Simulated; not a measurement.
Values are calculated unless marked as measured or tabulated.
Species: Es67+. Configuration: [Ar] 3d10 4s2 4p2 (the NIST ground configuration). Level of theory: scalar-relativistic Kohn-Sham, exchange-only LDA, spin-polarised, spherical densities, point nucleus; open shells are filled with parallel spins first (spin-orbit coupling, left out, can overturn this in heavy ions) (a radial shooting solver on a logarithmic mesh with Libxc functionals).

Normalised radial functions P(r) = r R(r), r in bohr:

r         3p down  3d down    4s up
0.001308   0.0438   0.0003   0.4907
0.00165    0.0628   0.0006   0.5497
0.002097   0.0912   0.0011   0.6094
0.002645   0.1302   0.0020   0.6610
0.003362   0.1874   0.0037   0.7006
0.00424    0.2648   0.0067   0.7157
0.00539    0.3750   0.0125   0.6940
0.006798   0.5183   0.0227   0.6216
0.008642   0.7113   0.0417   0.4772
0.0109     0.9433   0.0743   0.2590
0.01374    1.2116   0.1304  -0.0369
0.01747    1.4993   0.2287  -0.4012
0.02204    1.7311   0.3834  -0.7524
0.02801    1.8274   0.6318  -1.0107
0.03533    1.6620   0.9809  -1.0284
0.04491    1.1060   1.4620  -0.6869
0.05664    0.1612   2.0091   0.0012
0.072     -1.1015   2.5574   0.8783
0.0908    -2.2645   2.9077   1.4601
0.1154    -2.9533   2.9027   1.2835
0.1456    -2.8430   2.4672   0.2047
0.1851    -2.0507   1.6941  -1.3380
0.2334    -1.1004   0.9154  -2.3080
0.2943    -0.4133   0.3620  -2.1864
0.3741    -0.0948   0.0915  -1.2770
0.4718    -0.0131   0.0146  -0.4666
0.5998    -0.0008   0.0011  -0.0916
0.7564    0.0000   0.0000  -0.0096

3p down: eigenvalue -9577.2 eV, 1 radial node at r = 0.0585 bohr, <r> = 0.135 bohr, 90 % of the charge inside 0.201 bohr. 3d down: eigenvalue -8531.1 eV, 0 radial nodes, <r> = 0.123 bohr, 90 % of the charge inside 0.188 bohr. 4s up: eigenvalue -5422.4 eV, 3 radial nodes at r = 0.0134, 0.0566, 0.150 bohr, <r> = 0.257 bohr, 90 % of the charge inside 0.363 bohr.

Cost: the calculation behind this took 0.21 s (wall time) on one thread (processor not recorded).
